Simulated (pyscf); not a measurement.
# Concerted two-bond exchange: `[CH3][Hf]([Cl])([Cl])[Cl]` → `[Cl][CH2][HfH]([Cl])[Cl]`

Gas phase, singlet surface, charge 0. Bonds broken: C1–H6, Hf2–Cl5. Bonds formed: C1–Cl5, Hf2–H6. Optimised with ωB97X-D3(BJ)/def2-SVP in PySCF.

Transition state (Å):

```xyz
8

C      0.6569    -0.2100     0.8692
Hf    -0.4472     0.8709    -0.5713
Cl    -2.7728     1.0750    -0.2909
Cl     0.7225     2.0370    -2.2445
Cl     0.0220    -1.5509    -0.9254
H      0.1794     1.7248     0.9688
H      0.2071    -0.7267     1.7328
H      1.7556    -0.3009     0.8661
```

One imaginary mode, 588i cm⁻¹; descent along it reached the two sides named.

```tsv
bond	change	reactant side (Å)	saddle	product side
C1–H6	breaks	1.104	1.995	2.8
Hf2–Cl5	breaks	2.335	2.492	2.6
C1–Cl5	forms	3.6	2.328	1.856
Hf2–H6	forms	2.8	1.869	1.826
```

Electronic energies relative to the reactant's lowest minimum found (eV):

```
level                   barrier  reaction energy  reverse barrier
----------------------  -------  ---------------  ---------------
ωB97X-D3(BJ)/def2-TZVP     3.29            +2.66             0.63
PBE/def2-TZVP              3.05            +2.61             0.45
r²SCAN/def2-TZVP           3.16            +2.70             0.46
B3LYP-D3(BJ)/def2-TZVP     3.15            +2.68             0.47
PBE0-D3(BJ)/def2-TZVP      3.22            +2.65             0.57
M06-2X/def2-TZVP           3.36            +2.69             0.67
ωB97M-D3(BJ)/def2-TZVP     3.26            +2.64             0.62
HF/def2-TZVP               3.39            +2.78             0.61
```

With ωB97M-D3(BJ)/def2-TZVP energies and thermal terms (ideal gas, 1 atm, RRHO with modes under 100 cm⁻¹ raised to 100, one conformer, R ln 2 for rigid chiral ones), in eV:

```csv
T (K),ΔH‡,ΔG‡,ΔH,ΔG
298,3.11,3.13,+2.57,+2.58
600,3.09,3.15,+2.56,+2.59
900,3.08,3.19,+2.57,+2.61
1200,3.07,3.22,+2.58,+2.62
```

What is counted as broken (Cl–Hf) persists as a longer contact inside the product, which is a single molecule. Cl–CH₂–HfH(Cl)–Cl is closed by a dative Cl–Hf contact. This is the saddle that the search found; another between the same sides may lie lower. Elements past Kr carry the def2 core potentials, without spin-orbit coupling.
